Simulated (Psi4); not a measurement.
Someone meant to run M06/def2-SVP run with Psi4 on HgI$_{2}$, singlet, geometry from GFN2-xTB (such geometries of metal compounds can be far from the true shape) (core potentials on Hg, I).

The Psi4 input:
```
memory 2 GB

molecule {
0 1
Hg    0.00000000    0.00000000    0.00000000
I     0.00000000    0.00000000    2.59145947
I    -0.00000000   -0.00000000   -2.59145947
}

set {
  basis def2-svp
  scf_typ df
}

energy('m06')
print_variables()
```

The log (banner, timings and long lists left out):

```
Error: option SCF_TYP is not contained in the list of available options.

Error: option SCF_TYP is not contained in the list of available options.

Did you mean? SCF_TYPE SCS_TYPE

Did you mean? SCF_TYPE SCS_TYPE

Traceback (most recent call last):
  File "psi4", line 375, in <module>
  File "<string>", line 23, in <module>

RuntimeError:
Fatal Error: SCF_TYP is not a valid option.
The most recent 5 function calls were:

psi::PsiException::PsiException(std::__cxx11::basic_string<char, std::char_traits<char>, std::allocator<char> >, char const*, int)

Printing out the relevant lines from the Psithon --> Python processed input file:
    I     0.00000000    0.00000000    2.59145947
    I    -0.00000000   -0.00000000   -2.59145947
    """)
    core.IO.set_default_namespace("")
    core.set_global_option("BASIS", "def2-svp")
--> core.set_global_option("SCF_TYP", "df")
    energy('m06')
    print_variables()

!----------------------------------------------------------------------------------!
!                                                                                  !
! Fatal Error: SCF_TYP is not a valid option.                                      !
! The most recent 5 function calls were:                                           !
! psi::PsiException::PsiException(std::__cxx11::basic_string<char,                 !
!     std::char_traits<char>, std::allocator<char> >, char const*, int)            !
!                                                                                  !
!----------------------------------------------------------------------------------!
```

**Question.** Why isn't this the intended calculation, and what should change?

**Answer.** An option was typed that Psi4 doesn't have. The program stops before any SCF cycle: `Fatal Error: SCF_TYP is not a valid option.`. Mend: drop it, or use the name from the manual with a value that fits.
```diff
   basis def2-svp
-  scf_typ df
 }
```
The mended run converges to -749.11298 Eh.
